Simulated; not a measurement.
Bk+, 96 electrons, occupied as [Rn] 5f8 6d1 7s1 (not the ground configuration).

All-electron calculation, Dirac Kohn-Sham, PBE, spin-unpolarised, spherical densities, finite nucleus; open shells fill j = l - 1/2 first; Fermi nuclear charge, rms radius 5.82 fm (estimated from 0.836 A^(1/3) + 0.57 fm). Program: a radial shooting solver on a logarithmic mesh with Libxc functionals.

Energy parts (eV):
part                       energy
total                  -876174.84
kinetic                1104761.56
electron-nucleus      -2290000.48
Hartree                 323440.68
exchange-correlation    -14376.60

Orbitals (lengths in bohr, moments of r in powers of bohr; <r^-3> diverges for s and p1/2):
orbital,occ.,eigenvalue (eV),<r^-3>,<r^4>,<r^2>
1s1/2,2,-131709.2,-,1.474e-07,0.0002249
2s1/2,2,-25114.56,-,0.00001943,0.003282
2p1/2,2,-24294.91,-,0.00001089,0.002229
2p3/2,4,-19298.88,42910,0.00002260,0.003388
3s1/2,2,-6453.620,-,0.0006894,0.02127
3p1/2,2,-6072.165,-,0.0005773,0.01897
3p3/2,4,-4905.113,10890,0.0009810,0.02503
3d3/2,4,-4299.920,1949,0.0006120,0.01865
3d5/2,6,-4070.581,1452,0.0007098,0.02024
4s1/2,2,-1701.372,-,0.01362,0.09752
4p1/2,2,-1525.112,-,0.01364,0.09651
4p3/2,4,-1212.769,2961,0.02191,0.1228
4d3/2,4,-932.5080,503.0,0.02227,0.1205
4d5/2,6,-876.1637,363.8,0.02528,0.1286
4f5/2,6,-507.0645,92.82,0.02460,0.1185
4f7/2,8,-491.7348,86.23,0.02614,0.1224
5s1/2,2,-393.6704,-,0.2296,0.4053
5p1/2,2,-322.2223,-,0.2683,0.4344
5p3/2,4,-243.6552,741.1,0.4354,0.5529
5d3/2,4,-138.6064,106.8,0.6916,0.6785
5d5/2,6,-126.8799,75.92,0.7980,0.7279
6s1/2,2,-63.6453,-,5.501,1.955
6p1/2,2,-42.4190,-,8.869,2.437
6p3/2,4,-29.8002,111.3,17.25,3.370
5f5/2,6,-14.2887,9.858,6.275,1.687
5f7/2,2,-12.7478,8.853,7.467,1.813
7s1/2,1,-9.9260,-,286.5,13.85
6d3/2,1,-8.0926,6.762,140.2,8.776
6d5/2,0,-7.3862,4.428,179.7,9.938

The highest occupied level is 6d3/2 at -8.093 eV. Summed over all electrons, <r^2> = 73.84 bohr^2, which gives a Langevin (diamagnetic) susceptibility term of -58.5 x 10^-6 cm^3/mol. The electron density at the nucleus is 9.453e+06 e/bohr^3. The density falls to 0.001 e/bohr^3 at r = 4.59 bohr.

The run behind this took 0.29 s of wall time on one thread of Arm Neoverse N1. The host was shared with other jobs.
